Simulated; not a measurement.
`C[CH2][Al]([OH])[Cl]` + H₂ → `C[CH2][AlH][OH]` + HCl  (hydrogenolysis of the Al–Cl bond)

Isolated molecules relaxed with PBE0-D4/def2-TZVP; ΔE leaves out vibrations. CCSD(T)/CBS is the MP2 limit (def2-TZVPP, def2-QZVPP) plus CCSD(T) − MP2 in def2-TZVPP, frozen cores. This one scheme is used for every species. Functionals use def2-TZVPP. One conformer a species, not always the lowest.

```json
{"level": "r2SCAN0-D4", "ΔE (eV)": "1.68"}
{"level": "CAM-B3LYP-D4", "ΔE (eV)": "1.59"}
{"level": "BLYP", "ΔE (eV)": "1.53"}
{"level": "r2SCAN", "ΔE (eV)": "1.68"}
```

(1) What does CCSD(T)/CBS give? (Estimate.)

Largest T1 diagnostic among the species: 0.011.

Answers

(1) The calculation gave: +1.64 eV. The listed levels differ from it by 0.04, -0.05, -0.11, 0.04 eV.

From BLYP to BHLYP (50 % exact exchange), in def2-TZVPP and without D4, ΔE moves by +0.04 eV. The D4 term adds +0.07 eV with B3LYP and +0.04 eV with PBE0; it sums over pairs of atoms, weighted by their polarisabilities, and B3LYP, whose exchange is more repulsive, gets the larger term. Leaving LDA and LC-ωPBE aside and taking each functional with its dispersion term where it has one, the values, not all of them listed here, spread over 0.16 eV, from B97M-V to r2SCAN-D4.

B3LYP here is the variant with VWN-RPA as its local correlation; programs differ in this.

CCSD(T)/CBS has its own doubt, a few kJ/mol and more with outer-core shells, so smaller differences from it don't rank the levels.

Wall times of runs on species here (2 to 11 atoms): CCSD(T)/def2-QZVPP single point (2 runs), 0.15 to 0.95 s each on 2 threads; PBE0-D4/def2-TZVP vibrational analysis (4 runs), 0.15 s to 2.5 min each on 2 to 4 threads. The processor was Arm Neoverse V2 (where recorded). Some hosts were shared, so the times are rough. The program was a development build.
